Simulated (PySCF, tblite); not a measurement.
Isomers of C5H7F3N (doublet state). Computed values, GFN2-xTB/tblite, gas phase, harmonic and unscaled. Against measured fundamentals such values can be off by several per cent, at times by over 20. One conformer each. Open shells enter through the occupations alone, without spin polarisation, and single modes of such species can be off by tens of per cent.

Electronic energies: B3LYP/pcH-1 single points on the GFN2-xTB geometries (PySCF, gas phase).

| SMILES | electronic energy, lowest = 0 (kcal/mol) |
| --- | --- |
| CCN[CH]C(F)=C(F)F | 17.2 |
| CC[N]CC(F)=C(F)F | 36.2 |
| [NH]CC(F)(F)/C=C\CF | 36.8 |
| FC(F)(F)[C@@H]1[CH]CCN1 | 3.7 |
| FC(F)(F)[C@@H]1C[CH]CN1 | 1.6 |
| CC/C=N/[CH]C(F)(F)F | 0.0 |
| NCC(F)(F)/C=C\[CH]F | 7.1 |
| NCC(F)(F)/C=[C]\CF | 33.1 |

Question: How do GFN2-xTB zero-point energies change the relative energies?

Answer: 
```csv
SMILES,ZPE (kcal/mol),of it from modes above 1550 cm⁻¹,electronic (kcal/mol),"with ZPE, lowest = 0 (kcal/mol)",lowest mode (cm⁻¹),rings
CC/C=N/[CH]C(F)(F)F,70.7,32.3,0.0,0.0,3i,0
FC(F)(F)[C@@H]1C[CH]CN1,72.0,30.0,1.6,2.9,48,1
FC(F)(F)[C@@H]1[CH]CCN1,72.4,30.2,3.7,5.4,56,1
NCC(F)(F)/C=C\[CH]F,71.5,33.8,7.1,7.8,42,0
CCN[CH]C(F)=C(F)F,71.3,35.4,17.2,17.8,12,0
NCC(F)(F)/C=[C]\CF,71.0,35.7,33.1,33.5,51,0
CC[N]CC(F)=C(F)F,70.7,31.8,36.2,36.2,31,0
[NH]CC(F)(F)/C=C\CF,69.6,31.0,36.8,35.8,48,0
```

The zero-point energies span 2.8 kcal/mol, from `[NH]CC(F)(F)/C=C\CF` to `FC(F)(F)[C@@H]1[CH]CCN1`. Slightly imaginary modes are left out of the zero-point energy: `CC/C=N/[CH]C(F)(F)F` 2.9i cm⁻¹. The lowest isomer stays, but the order above it changes.

Question: And how do the electronic energies of GFN2-xTB itself compare?

Answer: `CC/C=N/[CH]C(F)(F)F` 1.0; `FC(F)(F)[C@@H]1C[CH]CN1` 0.0; `FC(F)(F)[C@@H]1[CH]CCN1` 1.4; `NCC(F)(F)/C=C\[CH]F` 16.3; `CCN[CH]C(F)=C(F)F` 5.4; `NCC(F)(F)/C=[C]\CF` 40.2; `CC[N]CC(F)=C(F)F` 30.7; `[NH]CC(F)(F)/C=C\CF` 33.4 kcal/mol, lowest = 0. Against the energies above, taken from the same isomer `CC/C=N/[CH]C(F)(F)F`, the largest difference is 12.8 kcal/mol.

Question: What do entropy and thermal enthalpy add at 298.15 K and 1 bar (rigid rotor, harmonic oscillator, one conformer each)?

Answer: 
```json
{"SMILES": "FC(F)(F)[C@@H]1C[CH]CN1", "point group": "C1", "symmetry number": "1", "S (cal/(mol K))": "93.5", "H − H(0) (kcal/mol)": "6.10", "ZPE + H − H(0) − TS (kcal/mol)": "50.2"}
{"SMILES": "FC(F)(F)[C@@H]1[CH]CCN1", "point group": "C1", "symmetry number": "1", "S (cal/(mol K))": "93.8", "H − H(0) (kcal/mol)": "6.09", "ZPE + H − H(0) − TS (kcal/mol)": "50.5"}
{"SMILES": "NCC(F)(F)/C=C\\[CH]F", "point group": "C1", "symmetry number": "1", "S (cal/(mol K))": "99.4", "H − H(0) (kcal/mol)": "6.85", "ZPE + H − H(0) − TS (kcal/mol)": "48.7"}
{"SMILES": "NCC(F)(F)/C=[C]\\CF", "point group": "C1", "symmetry number": "1", "S (cal/(mol K))": "101.9", "H − H(0) (kcal/mol)": "7.00", "ZPE + H − H(0) − TS (kcal/mol)": "47.6"}
{"SMILES": "CC[N]CC(F)=C(F)F", "point group": "C1", "symmetry number": "1", "S (cal/(mol K))": "104.3", "H − H(0) (kcal/mol)": "7.11", "ZPE + H − H(0) − TS (kcal/mol)": "46.7"}
{"SMILES": "[NH]CC(F)(F)/C=C\\CF", "point group": "C1", "symmetry number": "1", "S (cal/(mol K))": "96.1", "H − H(0) (kcal/mol)": "6.40", "ZPE + H − H(0) − TS (kcal/mol)": "47.4"}
```

S holds R ln(2S + 1) for the spin.

Not tabulated: `CC/C=N/[CH]C(F)(F)F` (lowest mode only 3i cm⁻¹); `CCN[CH]C(F)=C(F)F` (lowest mode only 12 cm⁻¹).

Wall times with 16 atoms in the input: PySCF (8 runs), 48 s to 2.3 min each. They ran on one thread of various AMD EPYC and Arm Neoverse processors. The times give a sense of scale. The hosts were shared with other jobs, which can slow a run.
